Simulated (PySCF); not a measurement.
F3La, triplet, geometry from GFN2-xTB (such geometries of metal compounds can be far from the true shape) (the triplet is an excited state: LaF3, with La³⁺ and closed-shell fluorides, has a singlet ground state) (core potentials on La).

Input for PySCF:
```python
from pyscf import gto, scf

mol = gto.M(
    atom='''
La    0.000000   -0.000000    0.000000
F    -1.734184   -1.072541    0.044514
F     0.015111    1.882157   -0.785479
F     1.719073   -0.809616    0.740966
''',
    basis='lanl2dz',
    ecp={'La': 'lanl2dz'},
    charge=0,
    spin=2,
    verbose=4,
)

mf = scf.UHF(mol)
mf = mf.density_fit(auxbasis='def2-universal-jkfit')
mf.kernel()
```

### Question
What does this run give for the number of basis functions, dipole moment?

### Answer

| Quantity | Result |
|---|---|
| number of basis functions | 49 |
| dipole moment | 2.99 D |

The dipole moment belongs to the triplet state on which the SCF converged, not to the singlet ground state of LaF3, and this isn't shown to be the lowest triplet.
